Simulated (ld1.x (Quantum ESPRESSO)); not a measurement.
**Np: variants of one TM potential**

Base potential:

| Item | Value |
| --- | --- |
| Element | neptunium (Np) |
| Generator | ld1.x (Quantum ESPRESSO) 7.5 |
| Type | norm-conserving Troullier–Martins (Kleinman–Bylander form) |
| Functional | PW91 |
| Relativity | scalar-relativistic |
| Frozen core | [Xe] 4f14 5d10 |
| Valence charge | 15 |
| Reference configuration | 5f4 6s2 6p6 6d1 7s0 7p0 (charge +2) |
| Partial waves | 6p (bound): rc 2.70 bohr; 6d (bound): rc 2.25 bohr; 5f (bound): rc 1.60 bohr; 6s (bound): rc 1.60 bohr |
| Local potential | the s channel |
| Core correction | a·sin(br)/r model core inside 0.95 bohr |

All-electron outer shells of the reference configuration (PW91, scalar-relativistic, ld1.x):

```
shell  level (eV)  outermost node (bohr)  outermost maximum (bohr)
   5p     -230.73                   0.40                      0.69
   5d     -118.00                   0.42                      0.78
   6s      -63.36                   0.76                      1.32
   6p      -37.32                   0.87                      1.58
   5f      -17.57                   0.43                      1.02
   7s      -15.22                   1.69                      3.13
   6d      -14.36                   1.04                      2.24
   7p      -10.36                   2.11                      4.13
```

Cutoffs, loose and tight: the cutoffs (Ry, on a coarse ladder) from which the occupation-weighted sum of valence levels, in a spherical-Bessel basis at the reference potential, stays within 10 and 1 mRy of its value at 400 Ry. They do not see the model core or the augmentation charge, which bear on the density cutoff. Test errors are all-electron minus pseudo excitation energies from the reference, over the configurations 5f4 6s2 6p6 6d1 7s2 7p0; 5f4 6s2 6p6 6d1 7s1 7p0; 5f4 6s2 6p6 6d0 7s0 7p0; 5f3 6s2 6p6 6d2 7s1 7p0; 5f5 6s2 6p6 6d1 7s0 7p0; 5f4 6s2 6p6 6d0 7s2 7p1; 5f4 6s2 6p6 6d1 7s0 7p2. A dash means not determined; rows that change the core or the reference have their own tests. The largest error is taken over the tests solved by every variant that gives reliable tests at all: 5f3 6s2 6p6 6d2 7s1 7p0; 5f4 6s2 6p6 6d0 7s0 7p0; 5f4 6s2 6p6 6d1 7s1 7p0; 5f4 6s2 6p6 6d1 7s2 7p0; 5f5 6s2 6p6 6d1 7s0 7p0.

On the changes marked as counting shells twice: ld1.x takes every shell without a wave as core, so the model core holds the marked electrons as well and exchange and correlation see them twice. This cancels in the reference configuration, but the file is broken for other ones, and its errors say nothing about a proper core correction.

| change | outcome | cutoff, loose | cutoff, tight | bound ghosts | largest test error (meV) |
| --- | --- | --- | --- | --- | --- |
| base | generated | 100 Ry | 120 Ry | none | +179 |
| functional PBE | generated | 100 Ry | 120 Ry | none | +177 |
| reference 5f3.5 6s2 6p6 6d1.5 7s2 7p0 (7s counted twice) | generated | 100 Ry | 120 Ry | none | -849 over the solved tests; 1 of 7 tests not solved or not reliable |
| core correction a·sin(br)/r model core inside 0.62 bohr | generated | 100 Ry | 120 Ry | none | +179 |
| wave 6d (bound): rc 2.25 bohr becomes 6d (bound): rc 3.48 bohr | generated | 100 Ry | 120 Ry | none | +179 |
| wave 6p (bound): rc 2.70 bohr becomes 6p (bound): rc 1.62 bohr | generated | 100 Ry | 120 Ry | none | +178 |

**Question.** What comes out with this change to the base: wave 6s (bound): rc 1.60 bohr becomes 6s (bound): rc 1.76 bohr?

**Answer.** outcome: generated; cutoff, loose: 100 Ry; cutoff, tight: 120 Ry; bound ghosts: none; largest test error (meV): +373.

Timing: 7 timed runs behind this took 3.9 to 6.3 s of wall time each (median 4.1 s), on one thread (processor not recorded).
